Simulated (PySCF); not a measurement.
Predicted microwave data (PBE0/pcSseg-1 in PySCF (dipole) on a GFN2-xTB geometry, gas phase) for one isomer of C5H9NSSi2:

* Rotational constants: A = 3095, B = 384.0, C = 379.3 MHz
* Dipole components: |μa| = 0.18 D, |μb| = 0.46 D, |μc| = 1.05 D
* Inertial defect: -147.20 u·Å²
* κ: -1.00

Task: Which candidate fits, each taken in the one conformer that was computed?
A. `[SH:1][SiH2:2][SiH2:3][c:4]1[cH:5][cH:6][cH:7][cH:8][n:9]1` with H–S1–Si2–Si3 -22°, S1–Si2–Si3–C4 42°, Si2–Si3–C4–C5 142°
B. `[SH:1][SiH2:2][SiH2:3][c:4]1[cH:5][cH:6][cH:7][n:8][cH:9]1` with H–S1–Si2–Si3 53°, S1–Si2–Si3–C4 -46°, Si2–Si3–C4–C5 82°
C. `[SH:1][SiH2:2][SiH2:3][c:4]1[cH:5][cH:6][n:7][cH:8][cH:9]1` with H–S1–Si2–Si3 -57°, S1–Si2–Si3–C4 177°, Si2–Si3–C4–C5 -86°

Result: C. It is S[SiH2][SiH2]c1ccncc1. The candidates at the same level (rigid rotor, commonest isotopes):

```csv
SMILES,A (MHz),B (MHz),C (MHz),μa (D),μb (D),μc (D),Δ (u·Å²),point group,rotor
S[SiH2][SiH2]c1cccnc1,1611,610.8,513.6,0.22,0.49,1.18,-156.98,C1,asymmetric top
S[SiH2][SiH2]c1ccccn1,1783,631.2,486.1,4.52,1.62,0.54,-44.40,C1,asymmetric top
S[SiH2][SiH2]c1ccncc1,3095,384.0,379.3,0.18,0.46,1.05,-147.20,–,–
```

`S[SiH2][SiH2]c1cccnc1` has B 59 % too high; `S[SiH2][SiH2]c1ccccn1` has B 64 % too high. No structure here is proved a minimum.

Time and hardware: 3 timed runs behind this (PBE0/pcSseg-1 NMR shielding; inputs of 18 atoms) took 82 s to 1.7 min of wall time each, on one thread of Arm Neoverse N1. The hosts were shared with other jobs.
